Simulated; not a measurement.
Values are calculated unless marked as measured or tabulated.
Species: Cn I. Configuration: [Rn] 5f14 6d10 7s2 (a chosen configuration; the ground configuration is not known). Code: a radial shooting solver on a logarithmic mesh with Libxc functionals. Model: Dirac Kohn-Sham, PBE, spin-unpolarised, spherical densities, finite nucleus; Fermi nuclear charge, rms radius 6.07 fm (estimated from 0.836 A^(1/3) + 0.57 fm).

Unscreened Slater integrals over Kohn-Sham orbitals (hartree). Large and small components are both included.

F0(6d5/2,6d5/2): 0.49799
F2(6d5/2,6d5/2): 0.25894
F4(6d5/2,6d5/2): 0.17148
F0(6d5/2,7s1/2): 0.41170
G2(6d5/2,7s1/2): 0.15340
F0(6d5/2,6d3/2): 0.51961
F2(6d5/2,6d3/2): 0.27021
G2(6d5/2,6d3/2): 0.26848
G4(6d5/2,6d3/2): 0.17847
F0(6d5/2,6p3/2): 0.58039
F2(6d5/2,6p3/2): 0.28138
G1(6d5/2,6p3/2): 0.32062
G3(6d5/2,6p3/2): 0.20065
F0(7s1/2,7s1/2): 0.36682
F0(7s1/2,6d3/2): 0.42234
G2(7s1/2,6d3/2): 0.13545
F0(7s1/2,6p3/2): 0.44814
G1(7s1/2,6p3/2): 0.063194
F0(6d3/2,6d3/2): 0.54439
F2(6d3/2,6d3/2): 0.28588
F0(6d3/2,6p3/2): 0.61617
F2(6d3/2,6p3/2): 0.31203
G1(6d3/2,6p3/2): 0.37517
G3(6d3/2,6p3/2): 0.23461
F0(6p3/2,6p3/2): 0.72996
F2(6p3/2,6p3/2): 0.39942

Timing: the calculation behind this took 0.28 s of wall time on one thread (processor not recorded).
